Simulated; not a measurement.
**Nudged elastic band run: FH5O3Si**

Input file:

```yaml
crystal:
  periodic: [false, false, false]
  atoms:
    - { symbol: Si, position_ang: [-0.557369, 0.17395, -0.229389] }
    - { symbol: F, position_ang: [0.71648, 0.121218, -1.327032] }
    - { symbol: O, position_ang: [-1.353503, -1.301262, -0.287802] }
    - { symbol: O, position_ang: [-1.640353, 1.388433, -0.642056] }
    - { symbol: O, position_ang: [0.09757, 0.505464, 1.279398] }
    - { symbol: H, position_ang: [2.632186, -0.735597, 0.055181] }
    - { symbol: H, position_ang: [3.062385, -1.016285, 0.594006] }
    - { symbol: H, position_ang: [-2.192584, -1.471687, -0.738462] }
    - { symbol: H, position_ang: [-1.544341, 2.331894, -0.450939] }
    - { symbol: H, position_ang: [0.779329, 0.003873, 1.747097] }
basis:
  gaussian: { orbitals: "6-31G" }
hamiltonian:
  xc: b3lyp
  dispersion: d4
neb:
  order_check: false
  images: 9
  f_tol: 0.03
  max_iterations: 21
  final_atoms:
    - { symbol: Si, position_ang: [0.1489973, -0.82587133, -0.31792374] }
    - { symbol: F, position_ang: [0.58641029, 2.00314561, 1.24001647] }
    - { symbol: O, position_ang: [-1.39304466, -1.51926439, -0.4645604] }
    - { symbol: O, position_ang: [0.10360656, 0.84060198, -0.87847425] }
    - { symbol: O, position_ang: [0.68963612, -0.62682187, 1.26684455] }
    - { symbol: H, position_ang: [0.39062489, 1.77702246, 0.28726389] }
    - { symbol: H, position_ang: [1.0293433, -1.64416702, -1.18058649] }
    - { symbol: H, position_ang: [-2.12532125, -1.41059542, 0.16161525] }
    - { symbol: H, position_ang: [-0.19764528, 1.12070396, -1.75579297] }
    - { symbol: H, position_ang: [0.76719272, 0.28524702, 1.6415997] }
  initial_path:
    images:
      - { positions_ang: [[-0.557369, 0.17395, -0.229389], [0.71648, 0.121218, -1.327032], [-1.353503, -1.301262, -0.287802], [-1.640353, 1.388433, -0.642056], [0.09757, 0.505464, 1.279398], [2.632186, -0.735597, 0.055181], [3.062385, -1.016285, 0.594006], [-2.192584, -1.471687, -0.738462], [-1.544341, 2.331894, -0.450939], [0.779329, 0.003873, 1.747097]] }
      - { positions_ang: [[-0.48667444, 0.10566149, -0.18026233], [0.85951667, 0.29486997, -1.07332158], [-1.28596591, -1.34774541, -0.28720424], [-1.50383111, 1.29999583, -0.68968471], [0.05063594, 0.39283687, 1.3478389], [2.44572854, -0.60884421, -0.05705881], [2.71483257, -1.0107666, 0.33709], [-2.14794493, -1.47992253, -0.64955529], [-1.35247909, 2.22983072, -0.55229092], [0.70598177, 0.12408486, 1.80445098]] }
      - { positions_ang: [[-0.41597989, 0.03737298, -0.13113565], [1.00255335, 0.46852195, -0.81961116], [-1.21842882, -1.39422881, -0.28660648], [-1.36730922, 1.21155867, -0.73731341], [0.00370187, 0.28020974, 1.41627979], [2.25927107, -0.48209142, -0.16929862], [2.36728013, -1.00524819, 0.080174], [-2.10330587, -1.48815806, -0.56064858], [-1.16061717, 2.12776744, -0.65364284], [0.63263454, 0.24429671, 1.86180496]] }
      - { positions_ang: [[-0.34528533, -0.03091553, -0.08200898], [1.14559002, 0.64217392, -0.56590074], [-1.15089173, -1.44071222, -0.28600871], [-1.23078733, 1.1231215, -0.78494212], [-0.04323219, 0.16758261, 1.48472069], [2.07281361, -0.35533863, -0.28153843], [2.0197277, -0.99972979, -0.176742], [-2.0586668, -1.4963936, -0.47174187], [-0.96875526, 2.02570416, -0.75499476], [0.55928731, 0.36450857, 1.91915894]] }
      - { positions_ang: [[-0.27459078, -0.09920404, -0.0328823], [1.2886267, 0.81582589, -0.31219033], [-1.08335464, -1.48719562, -0.28541095], [-1.09426544, 1.03468433, -0.83257083], [-0.09016625, 0.05495548, 1.55316158], [1.88635615, -0.22858584, -0.39377824], [1.67217526, -0.99421138, -0.433658], [-2.01402774, -1.50462913, -0.38283516], [-0.77689334, 1.92364088, -0.85634669], [0.48594008, 0.48472043, 1.97651292]] }
      - { positions_ang: [[-0.20389622, -0.16749255, 0.01624437], [1.43166337, 0.98947787, -0.05847991], [-1.01581755, -1.53367903, -0.28481319], [-0.95774356, 0.94624717, -0.88019954], [-0.13710031, -0.05767165, 1.62160248], [1.69989868, -0.10183305, -0.50601805], [1.32462283, -0.98869298, -0.690574], [-1.96938867, -1.51286466, -0.29392845], [-0.58503143, 1.8215776, -0.95769861], [0.41259285, 0.60493228, 2.0338669]] }
      - { positions_ang: [[-0.13331751, -0.29916831, -0.05058925], [1.26261276, 1.19221142, 0.20121937], [-1.09126297, -1.5307961, -0.32076263], [-0.74547353, 0.92511813, -0.87985448], [0.02824697, -0.17150169, 1.55065089], [1.43804393, 0.27393805, -0.34736166], [1.26556692, -1.11978778, -0.7885765], [-2.00057519, -1.49241081, -0.20281971], [-0.5075542, 1.68140287, -1.11731748], [0.48351283, 0.54099523, 1.95541346]] }
      - { positions_ang: [[-0.06273881, -0.43084406, -0.11742287], [1.09356214, 1.39494496, 0.46091864], [-1.16670839, -1.52791317, -0.35671207], [-0.53320351, 0.90398909, -0.87950942], [0.19359426, -0.28533174, 1.47969931], [1.17618917, 0.64970915, -0.18870527], [1.20651102, -1.25088259, -0.886579], [-2.0317617, -1.47195697, -0.11171097], [-0.43007697, 1.54122815, -1.27693635], [0.5544328, 0.47705818, 1.87696002]] }
      - { positions_ang: [[0.0078399, -0.56251982, -0.1842565], [0.92451152, 1.59767851, 0.72061792], [-1.24215381, -1.52503024, -0.39266151], [-0.32093348, 0.88286005, -0.87916436], [0.35894155, -0.39916178, 1.40874772], [0.91433441, 1.02548026, -0.03004889], [1.14745511, -1.3819774, -0.9845815], [-2.06294822, -1.45150312, -0.02060223], [-0.35259974, 1.40105342, -1.43655522], [0.62535277, 0.41312113, 1.79850658]] }
      - { positions_ang: [[0.0784186, -0.69419558, -0.25109012], [0.75546091, 1.80041206, 0.98031719], [-1.31759924, -1.52214732, -0.42861095], [-0.10866346, 0.86173102, -0.87881931], [0.52428883, -0.51299182, 1.33779613], [0.65247965, 1.40125136, 0.1286075], [1.08839921, -1.51307221, -1.082584], [-2.09413474, -1.43104927, 0.07050651], [-0.27512251, 1.26087869, -1.59617409], [0.69627274, 0.34918407, 1.72005314]] }
      - { positions_ang: [[0.1489973, -0.82587133, -0.31792374], [0.58641029, 2.00314561, 1.24001647], [-1.39304466, -1.51926439, -0.4645604], [0.10360656, 0.84060198, -0.87847425], [0.68963612, -0.62682187, 1.26684455], [0.39062489, 1.77702246, 0.28726389], [1.0293433, -1.64416702, -1.18058649], [-2.12532125, -1.41059542, 0.16161525], [-0.19764528, 1.12070396, -1.75579297], [0.76719272, 0.28524702, 1.6415997]] }
```

Command:

```bash
$ dft run input.yaml --threads 1 --pin off --max-ram 2048MiB --backend cpu --events-out ev --progress --plain --runs-dir out
```

Output, in part (warnings, iteration lines):

```
NEB end point (image 0): max|allowed force component| = 2.170e-2 eV/Å (the criterion of neb.relax_end_points is 1.000e-2)
NEB end point (image 10): max|allowed force component| = 2.800e-2 eV/Å (the criterion of neb.relax_end_points is 1.000e-2)
NEB iter   1: max|band force component| = 1.907e1 eV/Å  barrier→ = 6.6752 eV  barrier← = 6.2476 eV  Δτ_max = 0.2000 Å  (287 SCF iters)
NEB iter   2: max|band force component| = 2.653e0 eV/Å  barrier→ = 2.7143 eV  barrier← = 2.2867 eV  Δτ_max = 0.1992 Å  (259 SCF iters)
NEB iter   3: max|band force component| = 2.122e0 eV/Å  barrier→ = 2.5138 eV  barrier← = 2.0863 eV  Δτ_max = 0.1996 Å  (261 SCF iters)
NEB iter   4: max|band force component| = 1.310e0 eV/Å  barrier→ = 2.4960 eV  barrier← = 2.0684 eV  Δτ_max = 0.1993 Å  (261 SCF iters)
NEB iter   5: max|band force component| = 8.501e0 eV/Å  barrier→ = 2.7961 eV  barrier← = 2.3685 eV  Δτ_max = 0.1029 Å  (273 SCF iters)
NEB iter   6: max|band force component| = 2.136e0 eV/Å  barrier→ = 2.3635 eV  barrier← = 1.9359 eV  Δτ_max = 0.1970 Å  (266 SCF iters)
NEB iter   7: max|band force component| = 1.640e0 eV/Å  barrier→ = 2.2125 eV  barrier← = 1.7849 eV  Δτ_max = 0.1950 Å  (264 SCF iters)
NEB iter   8: max|band force component| = 9.197e-1 eV/Å  barrier→ = 1.8594 eV  barrier← = 1.4318 eV  Δτ_max = 0.1987 Å  (266 SCF iters)
NEB iter   9: max|band force component| = 2.255e0 eV/Å  barrier→ = 1.7603 eV  barrier← = 1.3327 eV  Δτ_max = 0.1048 Å  (260 SCF iters)
NEB iter  10: max|band force component| = 1.265e0 eV/Å  barrier→ = 1.6194 eV  barrier← = 1.1918 eV  Δτ_max = 0.0971 Å  (257 SCF iters)
NEB iter  11: max|band force component| = 8.613e-1 eV/Å  barrier→ = 1.6412 eV  barrier← = 1.2136 eV  Δτ_max = 0.1000 Å  (268 SCF iters)
NEB iter  12: max|band force component| = 6.892e-1 eV/Å  barrier→ = 1.6616 eV  barrier← = 1.2340 eV  Δτ_max = 0.1026 Å  (261 SCF iters)
NEB iter  13: max|band force component| = 5.935e-1 eV/Å  barrier→ = 1.5359 eV  barrier← = 1.1083 eV  CI = image 6  Δτ_max = 0.2000 Å  (255 SCF iters)
NEB iter  14: max|band force component| = 1.063e0 eV/Å  barrier→ = 1.8079 eV  barrier← = 1.3803 eV  CI = image 6  Δτ_max = 0.1028 Å  (253 SCF iters)
NEB iter  15: max|band force component| = 1.444e0 eV/Å  barrier→ = 1.8170 eV  barrier← = 1.3894 eV  CI = image 6  Δτ_max = 0.1018 Å  (254 SCF iters)
NEB iter  16: max|band force component| = 1.519e0 eV/Å  barrier→ = 1.9021 eV  barrier← = 1.4745 eV  CI = image 6  Δτ_max = 0.1972 Å  (252 SCF iters)
NEB iter  17: max|band force component| = 1.670e0 eV/Å  barrier→ = 2.3444 eV  barrier← = 1.9168 eV  CI = image 6  Δτ_max = 0.1979 Å  (256 SCF iters)
NEB iter  18: max|band force component| = 1.551e0 eV/Å  barrier→ = 2.3882 eV  barrier← = 1.9606 eV  CI = image 6  Δτ_max = 0.2000 Å  (249 SCF iters)
NEB iter  19: max|band force component| = 1.028e0 eV/Å  barrier→ = 2.6624 eV  barrier← = 2.2348 eV  CI = image 6  Δτ_max = 0.1989 Å  (257 SCF iters)
NEB iter  20: max|band force component| = 7.057e-1 eV/Å  barrier→ = 2.6884 eV  barrier← = 2.2608 eV  CI = image 6  Δτ_max = 0.2000 Å  (253 SCF iters)
NEB iter  21: max|band force component| = 1.058e0 eV/Å  barrier→ = 2.5648 eV  barrier← = 2.1372 eV  CI = image 6  Δτ_max = 0.0998 Å  (255 SCF iters)
Error: NEB band did not converge after 21 iterations: max|band force component| = 1.06e0 eV/Å (threshold 3.0e-2); raise `neb.max_iterations` in a new run, which can start from the last band evaluated (`neb.initial_path`, with `crystal.atoms` and `neb.final_atoms` set to its first and last images), …
```

The run ended unconverged. The band didn't meet its force threshold, so its energies are provisional: the largest band force was still 1.06 eV/Å, and over the last iterations the top moved between 2.56 and 2.69 eV. The orbitals stay closed-shell, which can raise the energy where a bond breaks towards radicals; this wasn't checked here. Limits of this set-up: no polarisation functions.

Final band (atoms are numbered from 1 in the order of the input):

```csv
image,path coordinate (Å),energy (kcal/mol),Si1–F2 (Å),H6–H7 (Å),Si1–H7 (Å)
0,0.00,0.0,1.68,0.74,3.90
1,1.29,0.2,1.68,0.74,4.10
2,2.59,0.2,1.68,0.74,4.41
3,3.89,0.3,1.68,0.74,4.33
4,5.18,3.7,1.70,0.73,3.40
5,6.46,16.0,1.71,0.74,2.62
6,7.75,59.1,2.15,0.99,1.77
7,9.15,33.1,2.67,2.09,1.53
8,10.52,17.2,2.89,2.78,1.47
9,11.89,11.3,3.11,3.35,1.48
10,13.27,9.9,3.26,3.78,1.48
```

Time of the run: 18 min on 1 CPU thread of a shared host.
